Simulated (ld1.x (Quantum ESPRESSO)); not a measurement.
**PBE RRKJ dataset for thorium, fully relativistic all-electron reference.**

The input file (ld1.x (Quantum ESPRESSO) 7.5):

```
&input
   title='Th', zed=90., rel=2, dft='PBE', iswitch=3,
   config='[Rn] 5f0 6d2 7s1.5 7p0.5', rel_dist='average',
   nld=7, rlderiv=3.35, eminld=-5.0, emaxld=5.0, deld=0.02
 /
 &inputp
   pseudotype=2, tm=.false., lloc=-1, rcloc=2.90,
   nlcc=.true., new_core_ps=.true.,
   file_pseudopw='Th.UPF', file_wfcaegen='ae.wfc', file_wfcncgen='nc.wfc', file_beta='beta', file_chi='chi'
 /
4
6S  1  0   2.00   0.00  1.70  1.70  0.0
6P  2  1   6.00   0.00  1.85  1.85  0.0
6D  3  2   2.00   0.00  3.10  3.10  0.0
5F  4  3   0.00   0.00  1.55  1.55  0.0
 &test
   configts(1)='5f0 6s2 6p6 6d2 7s1.5 7p0.5'
 /
```

Command:

```bash
ld1.x < Th.in > Th.out
```

Output (shortened: banner, matrices, multipoles, cross overlaps and the repeated all-electron block are left out):

```
[... start of the log left out ...]

      Local pseudo, rcloc= 2.931 Estimated cut-off energy=     2.90 Ry

      Computing core charge for nlcc:

       r > 1.25 : true rho core
      Core charge pseudized with two Bessel functions
      Integrated core pseudo-charge :  26.78

     Fully relativistic calculation: |psi|^2

     Wfc 6S LC norm =  0.99973246 SC norm =  0.00026752 missing  0.00000002

     Wfc 6P LC norm =  0.99978638 SC norm =  0.00021358 missing  0.00000005

     Wfc 6P LC norm =  0.99983162 SC norm =  0.00016803 missing  0.00000035

     Wfc 6D LC norm =  0.99992943 SC norm =  0.00007054 missing  0.00000003

     Wfc 6D LC norm =  0.99993661 SC norm =  0.00005983 missing  0.00000357

     Wfc 5F LC norm =  0.99974847 SC norm =  0.00025153 missing  0.00000000

     Wfc 5F LC norm =  0.99976012 SC norm =  0.00023923 missing  0.00000064
     Message from routine compute phi:
     negative determinant

      ld=  -0.710539 f2ae  1.119254 faenor  0.651069
           0        1290        1289   99.503252260916938

 %%%%%%%%%%%%%%%%%%%%%%%%%%%%%%%%%%%%%%%%%%%%%%%%%%%%%%%%%%%%%%%%%%%%%%%%%%%%%%
     Error in routine compute_chi (1):
     n is too large
 %%%%%%%%%%%%%%%%%%%%%%%%%%%%%%%%%%%%%%%%%%%%%%%%%%%%%%%%%%%%%%%%%%%%%%%%%%%%%%

     stopping ...
```

The run stopped because the Bessel-function wave could not be built (negative determinant in compute_phi), and the routine for χ then failed on it.

The run took about 0.82 s on one core of a shared server CPU.
